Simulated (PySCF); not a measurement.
Can point charges reproduce the dipole moment of (CF3)3COH, `OC(C(F)(F)F)(C(F)(F)F)C(F)(F)F`?

Coordinates (GFN2-xTB, Å) and charges (e) from the PBE0/pcSseg-1 density (PySCF):

```json
{"atom": "O1", "x": "-0.033", "y": "-0.046", "z": "-1.670", "Mulliken": "-0.3940", "IAO": "-0.5019", "Hirshfeld": "-0.2014", "ESP-fitted": "-0.4500"}
{"atom": "C2", "x": "0.035", "y": "-0.004", "z": "-0.289", "Mulliken": "-0.3634", "IAO": "+0.0892", "Hirshfeld": "+0.0106", "ESP-fitted": "-0.2352"}
{"atom": "C3", "x": "-0.778", "y": "1.207", "z": "0.260", "Mulliken": "+0.8863", "IAO": "+0.7884", "Hirshfeld": "+0.2423", "ESP-fitted": "+0.4854"}
{"atom": "F4", "x": "-0.780", "y": "1.283", "z": "1.584", "Mulliken": "-0.2350", "IAO": "-0.2564", "Hirshfeld": "-0.0779", "ESP-fitted": "-0.1331"}
{"atom": "F5", "x": "-0.316", "y": "2.356", "z": "-0.217", "Mulliken": "-0.2383", "IAO": "-0.2563", "Hirshfeld": "-0.0786", "ESP-fitted": "-0.1317"}
{"atom": "F6", "x": "-2.049", "y": "1.100", "z": "-0.148", "Mulliken": "-0.2602", "IAO": "-0.2743", "Hirshfeld": "-0.0850", "ESP-fitted": "-0.1528"}
{"atom": "C7", "x": "-0.527", "y": "-1.322", "z": "0.326", "Mulliken": "+0.8887", "IAO": "+0.7886", "Hirshfeld": "+0.2425", "ESP-fitted": "+0.4679"}
{"atom": "F8", "x": "-0.566", "y": "-1.310", "z": "1.651", "Mulliken": "-0.2351", "IAO": "-0.2566", "Hirshfeld": "-0.0780", "ESP-fitted": "-0.1297"}
{"atom": "F9", "x": "-1.774", "y": "-1.515", "z": "-0.119", "Mulliken": "-0.2603", "IAO": "-0.2739", "Hirshfeld": "-0.0847", "ESP-fitted": "-0.1484"}
{"atom": "F10", "x": "0.186", "y": "-2.375", "z": "-0.054", "Mulliken": "-0.2384", "IAO": "-0.2566", "Hirshfeld": "-0.0780", "ESP-fitted": "-0.1265"}
{"atom": "C11", "x": "1.538", "y": "0.157", "z": "0.075", "Mulliken": "+0.9138", "IAO": "+0.8104", "Hirshfeld": "+0.2486", "ESP-fitted": "+0.5159"}
{"atom": "F12", "x": "1.714", "y": "0.181", "z": "1.396", "Mulliken": "-0.2471", "IAO": "-0.2672", "Hirshfeld": "-0.0834", "ESP-fitted": "-0.1572"}
{"atom": "F13", "x": "2.032", "y": "1.285", "z": "-0.417", "Mulliken": "-0.2391", "IAO": "-0.2558", "Hirshfeld": "-0.0768", "ESP-fitted": "-0.1244"}
{"atom": "F14", "x": "2.260", "y": "-0.843", "z": "-0.411", "Mulliken": "-0.2385", "IAO": "-0.2550", "Hirshfeld": "-0.0765", "ESP-fitted": "-0.1229"}
{"atom": "H15", "x": "-0.944", "y": "-0.145", "z": "-1.991", "Mulliken": "+0.2607", "IAO": "+0.3775", "Hirshfeld": "+0.1764", "ESP-fitted": "+0.4429"}
```

Task: Compute μ = Σ q r for each scheme (1 e·Å = 4.803 D) and compare with the dipole of the full density.

Result: The full density gives (-1.31, -0.16, -1.01) D, 1.66 D in size; dipole vectors point from the negative to the positive end.

```json
{"scheme": "Mulliken", "μx": "-0.50", "μy": "-0.06", "μz": "0.28", "size (D)": "0.57", "share of the full size (%)": "35", "angle to the full dipole (°)": "67"}
{"scheme": "IAO", "μx": "-1.18", "μy": "-0.15", "μz": "-1.27", "size (D)": "1.74", "share of the full size (%)": "105", "angle to the full dipole (°)": "9"}
{"scheme": "Hirshfeld", "μx": "-0.60", "μy": "-0.08", "μz": "-0.57", "size (D)": "0.83", "share of the full size (%)": "50", "angle to the full dipole (°)": "6"}
{"scheme": "ESP-fitted", "μx": "-1.30", "μy": "-0.16", "μz": "-1.02", "size (D)": "1.66", "share of the full size (%)": "100", "angle to the full dipole (°)": "0"}
```

Task: Which set comes closest?

Result: Length of the difference vector: ESP-fitted 0.01 D, IAO 0.29 D, Hirshfeld 0.84 D, Mulliken 1.53 D. Closest: ESP-fitted. The schemes that divide the density aren't constrained to reproduce the dipole.

Task: What is left for the Hirshfeld atoms' own dipoles?

Result: The Hirshfeld atoms' densities add up to the full density, so μ = Σ q r + Σ (atomic dipoles). The atomic dipoles sum to (-1.31, -0.16, -1.01) − (-0.60, -0.08, -0.57) = (-0.71, -0.08, -0.44) D, 0.84 D in size.

Task: With the origin at the mean of the coordinates, (0.000, 0.001, -0.001) Å, which are the largest single terms, by size, of the IAO dipole along the direction of the full one?

Result: C11 -4.96, H15 +3.57, F12 +2.85, O1 -2.52, F9 -2.13 D; all 15 atoms together +1.72 D. The single terms depend on the origin, their sum doesn't.

Task: Give the size of the full dipole in other units.

Result: 1.66 D = 0.654 au = 0.346 e·Å = 5.54 × 10⁻³⁰ C·m.

The structure is a single GFN2-xTB conformer in the gas phase; no vibrational or solvent corrections.

Shape of the structure used: `[OH:1][C:2]([C:3]([F:4])([F:5])[F:6])([C:7]([F:8])([F:9])[F:10])[C:11]([F:12])([F:13])[F:14]`: O1–C2–C3–F4 178°, O1–C2–C7–F8 -176°, O1–C2–C11–F12 -179°, H–O1–C2–C3 -61°.

Cost: the PBE0/pcSseg-1 NMR shielding run behind this (15 atoms in its input) took 56 s (wall time) on one thread (processor not recorded).
